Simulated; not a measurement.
The numbers below are computed, except where a source is named.
Correlation energies from several functionals, in hartree. Species: In3+ [Kr] 4d10; H 1s1; Ra2+ [Rn]; Xe3+ [Kr] 4d10 5s2 5p3. Level of theory: non-relativistic Kohn-Sham, PBE, spin-polarised, spherical densities, point nucleus (a radial shooting solver on a logarithmic mesh with Libxc functionals). Every spin shell is full or empty, so the densities are truly spherical. Functionals are evaluated on that one density, not self-consistently.

functional,In3+,H,Ra2+,Xe3+
PW92,-4.5284,-0.021956,-9.1254,-5.0070
VWN5,-4.5485,-0.021915,-9.1615,-5.0292
PZ,-4.5263,-0.022096,-9.1364,-5.0038
PBEsol,-2.8480,-0.0076592,-6.0316,-3.1530
PW91,-2.7256,-0.0063223,-5.7867,-3.0163
OP (B88),-2.3332,0,-4.6355,-2.5475
TPSS,-2.5231,0,-5.3931,-2.7874
revTPSS,-2.5503,0,-5.4366,-2.8184
B95,-3.0798,0,-6.7282,-3.4290

Cost: 4 timed runs behind this took 0.07 to 0.27 s of wall time each, on one thread (processor not recorded).
